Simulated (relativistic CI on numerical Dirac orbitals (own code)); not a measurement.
# Forbidden transitions in At LXXXIV

Method of calculation: Dirac-Coulomb-Breit CI, separate exchange-only KLI orbitals for each configuration, QED by a radiative potential, unscaled Slater integrals (own radial code, finite nucleus).

Configuration list: 1s2, 1s.2s, 1s.2p, 1s.3s, 1s.3p, 1s.3d, 1s.4s, 1s.4p, 1s.4d, 1s.4f, 1s.5s, 1s.5p, 1s.5d, 1s.5f, 1s.5g, 1s.6s, 1s.6p, 1s.6d, 2s2. Levels of other configurations are missing.

| λ vac (nm) | Lower | Upper | Type | A (s⁻¹) | log gf |
| --- | --- | --- | --- | --- | --- |
| 0.01178 | 1s2 1S_0 [1] | 1s.6d 1D_2 [59] | E2 | 3.51e+13 | -3.44 |
| 0.01179 | 1s2 1S_0 [1] | 1s.6d 3D_2 [55] | E2 | 2.80e+13 | -3.53 |
| 0.01192 | 1s2 1S_0 [1] | 1s.5d 1D_2 [43] | E2 | 5.76e+13 | -3.21 |
| 0.01192 | 1s2 1S_0 [1] | 1s.5d 3D_2 [37] | E2 | 4.64e+13 | -3.31 |
| 0.01192 | 1s2 1S_0 [1] | 1s.5p 3P°_2 [36] | M2 | 9.01e+12 | -4.02 |
| 0.01217 | 1s2 1S_0 [1] | 1s.4d 1D_2 [29] | E2 | 1.01e+14 | -2.95 |
| 0.01219 | 1s2 1S_0 [1] | 1s.4d 3D_2 [23] | E2 | 8.27e+13 | -3.04 |
| 0.01219 | 1s2 1S_0 [1] | 1s.4p 3P°_2 [22] | M2 | 1.73e+13 | -3.72 |
| 0.01276 | 1s2 1S_0 [1] | 1s.3d 1D_2 [17] | E2 | 1.74e+14 | -2.67 |
| 0.01279 | 1s2 1S_0 [1] | 1s.3d 3D_2 [13] | E2 | 1.45e+14 | -2.75 |
| 0.01280 | 1s2 1S_0 [1] | 1s.3p 3P°_2 [12] | M2 | 3.90e+13 | -3.32 |
| 0.01292 | 1s2 1S_0 [1] | 1s.3s 3S_1 [8] | M1 | 2.03e+13 | -3.82 |
| 0.01488 | 1s2 1S_0 [1] | 1s.2p 3P°_2 [6] | M2 | 1.07e+14 | -2.75 |
| 0.01547 | 1s2 1S_0 [1] | 1s.2s 3S_1 [2] | M1 | 4.89e+13 | -3.28 |
| 0.05226 | 1s.2p 3P°_1 [3] | 1s.5f 3F°_3 [41] | E2 | 1.11e+13 | -2.50 |
| 0.05758 | 1s.2p 3P°_1 [3] | 1s.4f 3F°_3 [27] | E2 | 1.60e+13 | -2.25 |
| 0.05973 | 1s.2p 3P°_2 [6] | 1s.5f 3F°_4 [45] | E2 | 1.34e+13 | -2.19 |
| 0.05989 | 1s.2p 1P°_1 [7] | 1s.5f 1F°_3 [47] | E2 | 1.14e+13 | -2.37 |
| 0.06668 | 1s.2p 3P°_2 [6] | 1s.4f 3F°_4 [30] | E2 | 1.99e+13 | -1.92 |
| 0.06689 | 1s.2p 1P°_1 [7] | 1s.4f 1F°_3 [31] | E2 | 1.70e+13 | -2.10 |

Terms are leading LS components. Brackets give the number of a level in order of energy, since labels repeat. The list gives strong lines, with weight on those to low levels, among the lowest 59 of 60 levels, so that lines to higher ones, which can be the strongest, are missing. Levels whose partners in the same complex of configurations lie outside the list can be far off, and so can their lines. Rates are taken at the computed energies, electric ones in the length gauge.

At this charge energies of transitions that change n are usually good to better than 1 %, and those within a shell (Δn = 0) to a few per cent.

LS names give the leading component of a level, which can be under half, so a name can repeat, a term be missing and a line seem to break the LS rules.

A run of the calculation behind this took 1.4 s of wall time on one thread (processor not recorded).
